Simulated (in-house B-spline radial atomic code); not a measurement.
Whole-atom quantities along the 79-electron series, configuration 1s2 2s2 2p6 3s2 3p6 3d10 4s2 4p6 4d10 4f14 5s2 5p6 5d10 5f5/2(1). Breit and QED terms are first order and not part of the total energy; the density at the nucleus is averaged over the nuclear charge. Computed with a radial B-spline atomic code at the basis-set limit: Dirac-Hartree-Fock, jj configuration that fills j = l - 1/2 first, finite nuclei.

For ions that NIST doesn't list, the configuration is carried over from the isoelectronic series.

```tsv
ion	Z	E/Z² (Eh)	Σ<r²> (bohr²)	n(0)/Z³ (bohr⁻³)	Lamb diamagnetic shielding (ppm)	repulsion over attraction	Breit energy (eV)	self-energy (eV)	vacuum polarisation (eV)
Lr24+	103	-3.5351	11.585	12.257	16939.7	0.11581	1511.92	1538.84	-437.13
Rf25+	104	?	?	?	?	?	?	?	?
Db26+	105	-3.578	10.733	13.72	17586.9	0.11299	1626.99	1689.27	-497.54
Sg27+	106	-3.5998	10.343	14.53	17922.3	0.11157	1687.39	1770.51	-531.02
Bh28+	107	-3.6218	9.9742	15.399	18266.3	0.11015	1749.8	1856.21	-566.94
Hs29+	108	?	?	?	?	?	?	?	?
Mt30+	109	-3.6665	9.2944	17.25	18980.5	0.10732	1880.87	2038.92	-646.39
```

(1) Fill in the row of Rf25+.

(2) Fill in the row of Hs29+.

(3) With what power of Z does the column «self-energy (eV)» change over this range?

Answers

(1) E/Z² (Eh): -3.5564; Σ<r²> (bohr²): 11.147; n(0)/Z³ (bohr⁻³): 12.964; Lamb diamagnetic shielding (ppm): 17259.5; repulsion over attraction: 0.1144; Breit energy (eV): 1568.53; self-energy (eV): 1612.15; vacuum polarisation (eV): -466.3.

(2) E/Z² (Eh): -3.644; Σ<r²> (bohr²): 9.6251; n(0)/Z³ (bohr⁻³): 16.362; Lamb diamagnetic shielding (ppm): 18619.7; repulsion over attraction: 0.10873; Breit energy (eV): 1814.33; self-energy (eV): 1945.55; vacuum polarisation (eV): -605.64.

(3) A fit of the logarithm of its size against log Z from Z = 103 to 109 has slope 4.97. One-loop self-energy scales as Z⁴F(Zα), with F falling from low Z to about Z = 90.

Time and hardware: 7 timed runs behind this needed 0.76 to 1.3 s of wall time each (median 1.2 s), on one thread (processor not recorded).
